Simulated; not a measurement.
Mt, 109 electrons, occupied as [Rn] 5f14 6d7 7s2 (a chosen configuration; the ground configuration is not known). Calculated with a radial shooting solver on a logarithmic mesh with Libxc functionals: Dirac Kohn-Sham, PBE, spin-unpolarised, spherical densities, point nucleus; open shells fill j = l - 1/2 first. Some entries of the table are withheld. Estimate them.

orbital,occ.,eigenvalue (eV),<r> (bohr),<1/r> (bohr^-1)
1s1/2,2,(1),0.01026,178.2
2s1/2,2,-35874.96,(2),47.15
2p1/2,2,-34716.53,0.03314,46.77
2p3/2,4,-25379.09,0.04605,27.82
3s1/2,2,-9524.817,0.1116,16.53
3p1/2,2,-9011.347,0.1037,16.35
3p3/2,4,-6766.640,0.1268,11.29
3d3/2,4,-6036.025,0.1082,11.20
3d5/2,6,-5641.455,0.1145,10.41
4s1/2,2,-2671.232,0.2399,7.020
4p1/2,2,-2431.691,0.2362,6.874
4p3/2,4,-1799.396,0.2786,5.157
4d3/2,4,-1447.178,(3),4.989
4d5/2,6,-1342.704,(4),4.710
4f5/2,6,-879.6398,0.2616,4.491
4f7/2,8,-849.2713,0.2669,4.387
5s1/2,2,-668.2682,(5),3.220
5p1/2,2,-565.0769,0.4882,3.093
5p3/2,4,-388.5284,0.5732,2.428
5d3/2,4,-244.0458,0.6110,2.220
5d5/2,6,-218.8223,0.6373,2.105
6s1/2,2,-111.6179,0.9990,(6)
6p1/2,2,-76.7907,1.081,1.272
5f5/2,6,-51.3417,0.7684,1.699
5f7/2,8,-46.4367,0.7881,1.654
6p3/2,4,-43.2495,1.331,0.9825
7s1/2,2,-8.0921,2.694,0.4749
6d3/2,4,(7),1.901,0.6865
6d5/2,3,(8),2.093,0.6246
7p1/2,0,-2.4357,3.679,0.3476

Answer. 
(1) 1s1/2 eigenvalue (eV): -178935.5
(2) 2s1/2 <r> (bohr): 0.04220
(3) 4d3/2 <r> (bohr): 0.2704
(4) 4d5/2 <r> (bohr): 0.2818
(5) 5s1/2 <r> (bohr): 0.4778
(6) 6s1/2 <1/r> (bohr^-1): 1.397
(7) 6d3/2 eigenvalue (eV): -6.9958
(8) 6d5/2 eigenvalue (eV): -4.8286

The run behind this took 0.34 s (wall time) on one thread (processor not recorded).
